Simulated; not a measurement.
`C[SiH]([SiH3])[SeH]` + `B[SiH2]Cl` → `B[SiH](C)[SiH3]` + `Cl[SiH2][SeH]`  (redistribution)

Gas-phase electronic energies from the program, PBE0-D4/def2-TZVP geometries. CBS: MP2 limit from def2 TZ/QZ plus the TZ coupled-cluster correction, frozen cores. DFT in def2-TZVPP. B3LYP here is the variant with VWN-RPA as its local correlation; programs differ in this. For Se outer-core shells are correlated without core-valence functions, which leaves a few kJ/mol of doubt a bond. Scalar relativity is left out up to krypton. One conformer a species, not always the lowest.

```tsv
level	ΔE (kJ/mol)	difference from CCSD(T)/CBS
PBE-D4	-1.9	-5.5
r2SCAN-D4	-0.9	-4.5
PBE0-D4	1.1	-2.5
B3LYP-D4	3.0	-0.6
ωB97X-V	4.7	1.1
ωB97M-V	2.4	-1.2
B2PLYP	2.7	-0.9
PBE	-2.5	-6.1
r2SCAN	-1.1	-4.7
PBE0	0.5	-3.1
B3LYP	2.0	-1.6
HF/def2-TZVPP	11.1	7.5
MP2/def2-TZVPP	3.3	-0.3
SCS-MP2/def2-TZVPP	5.0	1.4
CCSD/def2-TZVPP	4.8	1.2
CCSD(T)/def2-TZVPP	3.3	-0.3
HF/def2-QZVPP	11.0	7.4
MP2/def2-QZVPP	3.5	-0.1
SCS-MP2/def2-QZVPP	5.3	1.7
HF/CBS(def2)	11.0	7.4
MP2/CBS(def2)	3.6	0.0
CCSD/CBS(def2)	5.1	1.5
CCSD(T)/CBS	3.6	0
```

Largest T1 diagnostic among the species: 0.013.

In def2-TZVPP, CCSD(T) changes the Hartree–Fock value by −7.8 kJ/mol (the triples alone add −1.5 kJ/mol) and MP2 changes it by −7.8 kJ/mol.

CCSD(T)/CBS has its own doubt, a few kJ/mol and more with outer-core shells, so smaller differences from it don't rank the levels.

Wall-clock times of runs on species here (6 to 13 atoms): PBE-D4/def2-TZVPP single point (4 runs), 1.6 to 3.2 s each; B3LYP-D4/def2-TZVPP single point (4 runs), 2.2 to 7.5 s each; PBE0-D4/def2-TZVP relaxation (4 runs), 8 to 38 s each; PBE0-D4/def2-TZVP vibrational analysis (3 runs), 45 s to 2.6 min each. They ran on 2 to 4 threads of Arm Neoverse V1 or Arm Neoverse V2 (where recorded). Some hosts were shared, and the program was a development build.
